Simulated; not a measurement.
Kinetic energies: the exact non-interacting value of the Kohn-Sham orbitals and orbital-free approximations, in hartree. Species: Be [He] 2s2; Mo+ [Kr] 4d5; Rg [Rn] 5f14 6d10 7s1; Si3+ [Ne] 3s1; Li+ [He]. Calculated with a radial shooting solver on a logarithmic mesh with Libxc functionals: non-relativistic Kohn-Sham, exchange-only B88, spin-polarised, spherical densities, point nucleus. Every spin shell is full or empty, so the densities are truly spherical. Functionals are evaluated on that one density, not self-consistently.

exact: Be 14.5664; Mo+ 3975.36; Rg 40076.4; Si3+ 286.816; Li+ 7.23173
Thomas-Fermi: Be 13.077; Mo+ 3753.7; Rg 38416; Si3+ 265.16; Li+ 6.5072
von Weizsacker: Be 13.633; Mo+ 1750.7; Rg 12700; Si3+ 183.11; Li+ 7.2317
TF + vW/9: Be 14.591; Mo+ 3948.3; Rg 39827; Si3+ 285.51; Li+ 7.3107
TF + vW/5: Be 15.803; Mo+ 4103.9; Rg 40956; Si3+ 301.78; Li+ 7.9535
LC94: Be 14.585; Mo+ 3978.3; Rg 40093; Si3+ 287.36; Li+ 7.2832
APBEK: Be 14.586; Mo+ 3980.9; Rg 40098; Si3+ 287.72; Li+ 7.2762
revAPBEK: Be 14.707; Mo+ 3988.7; Rg 40144; Si3+ 288.86; Li+ 7.3402
Pearson: Be 13.960; Mo+ 3936.8; Rg 39780; Si3+ 281.91; Li+ 6.9582
LKT: Be 22.486; Mo+ 4791.8; Rg 45718; Si3+ 380.65; Li+ 11.597
DePristo-Kress: Be 14.370; Mo+ 3972.9; Rg 39997; Si3+ 287.12; Li+ 7.3049
Ernzerhof: Be 14.897; Mo+ 3960.6; Rg 39898; Si3+ 287.68; Li+ 7.5629

Cost: 5 timed runs behind this needed 0.07 to 0.4 s of wall time each (median 0.12 s), on one thread (processor not recorded).
